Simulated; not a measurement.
Basis-set extrapolation for CH$_{7}$AlOSi (`C[SiH2][AlH][OH]`) (PBE0-D4/def2-TZVP geometry, frozen core). Multiplicity 1, RHF reference.

```csv
,def2-TZVPP,def2-QZVPP
HF,-647.783275,-647.805138
MP2 correlation,-0.627859,-0.674332
CCSD(T) correlation,-0.699210,not run
```

Energies in hartree. Use E(X) = E(∞) + A·exp(−7.88·√X) for Hartree–Fock and E(X) = E(∞) + B·X^(−2.97) for correlation, with X = 3 and 4, and add CCSD(T) minus MP2 of the smaller set to the MP2 limit.

**Question.** What is the CCSD(T) energy at the basis-set limit?

**Answer.** HF limit: -647.805138 + (-0.021863) × 0.13774 = -647.80815. MP2 limit: -0.674332 + (-0.046473) × 0.74074 = -0.70876. Higher-order term: -0.699210 − (-0.627859) = -0.07135. Total: -648.58826 hartree, 277.7 kJ/mol below CCSD(T)/def2-TZVPP.

Wall-clock times of runs on this molecule (11 atoms): PBE0-D4/def2-TZVPP single point, 3.2 s; CCSD(T)/def2-TZVPP single point, 3.8 min. They ran on 2 threads of Intel Xeon Platinum 8488C. The hosts were shared with other jobs. The program was a development build.
